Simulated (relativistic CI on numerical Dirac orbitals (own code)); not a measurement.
# Energy levels of Np³⁸⁺

These numbers are calculated, not measured: Dirac-Coulomb-Breit CI, KLI orbitals optimised for each configuration, QED by a radiative potential, unscaled Slater integrals (own radial code, finite nucleus).

CI space (outside the closed core [Ar] 3d10): 4s2.4p6.4d10.4f9, 4s2.4p6.4d9.4f10, 4s2.4p6.4d10.4f8.5s, 4s2.4p6.4d8.4f11, 4s2.4p6.4d10.4f7.5s2, 4s2.4p6.4d10.4f8.5p, 4s2.4p5.4d10.4f10, 4s2.4p6.4d10.4f8.5d, 4s.4p6.4d10.4f10, 4p6.4d10.4f11, 4s.4p5.4d10.4f11. Levels of other configurations are missing.

The lowest level is 4s2.4p6.4d10.4f9 6H°_15/2, with 43 % of that term; Hund's rules for 4s2.4p6.4d10.4f9 give 6H° with J = 15/2, in agreement.

```
No.     Configuration  Term     J  E (cm⁻¹)    %   jj configuration (%)
  1  4s2.4p6.4d10.4f9   6H°  15/2       0.0   43           4f7/2^3 (87)
  2  4s2.4p6.4d10.4f9   4F°   9/2   29467.0   40           4f7/2^3 (90)
  3  4s2.4p6.4d10.4f9   4G°  11/2   38596.6   41           4f7/2^3 (83)
  4  4s2.4p6.4d10.4f9   4D°   3/2   55428.5   28           4f7/2^3 (93)
  5  4s2.4p6.4d10.4f9   6H°  13/2   86397.8   66   4f5/2^5 4f7/2^4 (88)
  6  4s2.4p6.4d10.4f9   2D°   5/2   88264.7   26           4f7/2^3 (80)
  7  4s2.4p6.4d10.4f9   2F°   7/2   94732.7   27           4f7/2^3 (62)
  8  4s2.4p6.4d10.4f9   6H°  15/2  104090.4   35   4f5/2^5 4f7/2^4 (82)
  9  4s2.4p6.4d10.4f9   6F°  11/2  106522.8   43   4f5/2^5 4f7/2^4 (86)
 10  4s2.4p6.4d10.4f9   4F°   7/2  112837.9   31   4f5/2^5 4f7/2^4 (92)
 11  4s2.4p6.4d10.4f9   6F°   9/2  113932.7   28   4f5/2^5 4f7/2^4 (87)
 12  4s2.4p6.4d10.4f9   4D°   1/2  129463.8   51   4f5/2^5 4f7/2^4 (93)
 13  4s2.4p6.4d10.4f9   4K°  17/2  131127.0   47   4f5/2^5 4f7/2^4 (99)
 14  4s2.4p6.4d10.4f9   4D°   5/2  132473.6   37   4f5/2^5 4f7/2^4 (87)
 15  4s2.4p6.4d10.4f9   4M°  21/2  137392.4   62   4f5/2^5 4f7/2^4 (95)
 16  4s2.4p6.4d10.4f9   4L°  19/2  139220.3   52   4f5/2^5 4f7/2^4 (97)
 17  4s2.4p6.4d10.4f9   4H°  13/2  152407.7   31   4f5/2^5 4f7/2^4 (91)
 18  4s2.4p6.4d10.4f9   4P°   5/2  154024.5   23   4f5/2^5 4f7/2^4 (79)
 19  4s2.4p6.4d10.4f9   2I°  11/2  156754.8   22   4f5/2^5 4f7/2^4 (80)
 20  4s2.4p6.4d10.4f9   2H°   9/2  158130.3   26   4f5/2^5 4f7/2^4 (82)
 21  4s2.4p6.4d10.4f9   4P°   3/2  163876.9   33   4f5/2^5 4f7/2^4 (90)
 22  4s2.4p6.4d10.4f9   6P°   7/2  169430.5   32   4f5/2^5 4f7/2^4 (69)
 23  4s2.4p6.4d10.4f9   2K°  15/2  171519.9   36   4f5/2^5 4f7/2^4 (93)
 24  4s2.4p6.4d10.4f9   2H°   9/2  175353.7   34   4f5/2^5 4f7/2^4 (92)
 25  4s2.4p6.4d10.4f9   4F°   3/2  181091.8   43   4f5/2^5 4f7/2^4 (87)
 26  4s2.4p6.4d10.4f9   6H°  11/2  181608.6   32   4f5/2^5 4f7/2^4 (48)
 27  4s2.4p6.4d10.4f9   4G°   7/2  182561.0   34   4f5/2^5 4f7/2^4 (86)
 28  4s2.4p6.4d10.4f9   2F°   5/2  183489.1   29   4f5/2^5 4f7/2^4 (91)
 29  4s2.4p6.4d10.4f9   2I°  13/2  196840.1   42   4f5/2^5 4f7/2^4 (88)
 30  4s2.4p6.4d10.4f9   4G°  11/2  199538.1   32   4f5/2^4 4f7/2^5 (58)
 31  4s2.4p6.4d10.4f9   6F°   9/2  202644.6   36   4f5/2^4 4f7/2^5 (87)
 32  4s2.4p6.4d10.4f9   2L°  17/2  211070.6   41   4f5/2^5 4f7/2^4 (68)
 33  4s2.4p6.4d10.4f9   4I°  15/2  216439.8   27   4f5/2^4 4f7/2^5 (90)
 34  4s2.4p6.4d10.4f9   4F°   5/2  217974.2   26   4f5/2^4 4f7/2^5 (78)
 35  4s2.4p6.4d10.4f9   6F°   7/2  218531.9   31   4f5/2^4 4f7/2^5 (77)
 36  4s2.4p6.4d10.4f9   4I°  13/2  220806.6   33   4f5/2^4 4f7/2^5 (53)
 37  4s2.4p6.4d10.4f9   6F°   3/2  221570.9   51   4f5/2^4 4f7/2^5 (80)
 38  4s2.4p6.4d10.4f9   4H°  11/2  224849.2   27   4f5/2^5 4f7/2^4 (64)
 39  4s2.4p6.4d10.4f9   4G°   9/2  226821.7   33   4f5/2^5 4f7/2^4 (69)
 40  4s2.4p6.4d10.4f9   2F°   7/2  227371.3   25   4f5/2^5 4f7/2^4 (57)
 41  4s2.4p6.4d10.4f9   2I°  13/2  231493.2   33   4f5/2^5 4f7/2^4 (51)
 42  4s2.4p6.4d10.4f9   4K°  17/2  232782.0   41   4f5/2^4 4f7/2^5 (98)
 43  4s2.4p6.4d10.4f9   4M°  19/2  235553.1   70   4f5/2^4 4f7/2^5 (97)
 44  4s2.4p6.4d10.4f9   6H°   5/2  237587.5   27   4f5/2^4 4f7/2^5 (64)
 45  4s2.4p6.4d10.4f9   4K°  15/2  239196.9   43   4f5/2^5 4f7/2^4 (55)
 46  4s2.4p6.4d10.4f9   4D°   7/2  239227.7   25   4f5/2^4 4f7/2^5 (58)
 47  4s2.4p6.4d10.4f9   2H°   9/2  239449.7   34   4f5/2^5 4f7/2^4 (73)
 48  4s2.4p6.4d10.4f9   4P°   1/2  240118.7   68   4f5/2^4 4f7/2^5 (89)
 49  4s2.4p6.4d10.4f9   4F°   7/2  251271.8   24   4f5/2^5 4f7/2^4 (43)
 50  4s2.4p6.4d10.4f9   4G°  11/2  252361.6   28   4f5/2^4 4f7/2^5 (63)
 51  4s2.4p6.4d10.4f9   4P°   5/2  252430.3   25   4f5/2^5 4f7/2^4 (62)
 52  4s2.4p6.4d10.4f9   4P°   3/2  253693.9   34   4f5/2^5 4f7/2^4 (69)
 53  4s2.4p6.4d10.4f9   4I°  13/2  254923.8   31   4f5/2^4 4f7/2^5 (89)
 54  4s2.4p6.4d10.4f9   2O°  21/2  258111.0   39   4f5/2^4 4f7/2^5 (93)
 55  4s2.4p6.4d10.4f9   2M°  19/2  259312.5   41   4f5/2^4 4f7/2^5 (97)
 56  4s2.4p6.4d10.4f9   4I°  15/2  259817.2   37   4f5/2^4 4f7/2^5 (72)
 57  4s2.4p6.4d10.4f9   4F°   9/2  262860.3   27   4f5/2^4 4f7/2^5 (80)
 58  4s2.4p6.4d10.4f9   4K°  11/2  263557.1   23   4f5/2^4 4f7/2^5 (48)
 59  4s2.4p6.4d10.4f9   2D°   3/2  264213.4   26   4f5/2^4 4f7/2^5 (70)
 60  4s2.4p6.4d10.4f9   4F°   5/2  264864.4   26   4f5/2^5 4f7/2^4 (54)
 61  4s2.4p6.4d10.4f9   4F°   7/2  266213.7   43   4f5/2^4 4f7/2^5 (84)
 62  4s2.4p6.4d10.4f9   4G°   5/2  269960.5   40   4f5/2^4 4f7/2^5 (82)
 63  4s2.4p6.4d10.4f9   4G°   9/2  270904.3   37   4f5/2^4 4f7/2^5 (82)
 64  4s2.4p6.4d10.4f9   4I°  11/2  273182.2   30   4f5/2^4 4f7/2^5 (80)
 65  4s2.4p6.4d10.4f9   2D°   3/2  276844.2   27   4f5/2^5 4f7/2^4 (69)
 66  4s2.4p6.4d10.4f9   2L°  17/2  277657.4   52   4f5/2^4 4f7/2^5 (87)
 67  4s2.4p6.4d10.4f9   4K°  15/2  278470.1   31   4f5/2^4 4f7/2^5 (82)
 68  4s2.4p6.4d10.4f9   2H°  11/2  278831.6   31   4f5/2^4 4f7/2^5 (71)
 69  4s2.4p6.4d10.4f9   4I°  13/2  279960.7   31   4f5/2^5 4f7/2^4 (65)
 70  4s2.4p6.4d10.4f9   2O°  23/2  285918.4  100  4f5/2^4 4f7/2^5 (100)
```

Energies count from the lowest computed level; ° marks odd parity. Filled j subshells are mostly left out of the jj labels.

The mean weight of the leading LS term, summed over parents, in these 70 levels is 37 %, and that of the leading jj configuration (from the same eigenvectors) 78 %, so the LS labels are nominal.

At this charge energies of transitions that change n are usually good to better than 1 %, and those within a shell (Δn = 0) to a few per cent. Terms inside the open d or f shell come out too wide with unscaled integrals, by 10 to 20 % near the neutral atom and by less at high charge.

LS names give the leading component of a level, which can be under half, so a name can repeat, a term be missing and a line seem to break the LS rules.

Time and hardware: the calculation behind this took 13 s (wall time) on one thread (processor not recorded).
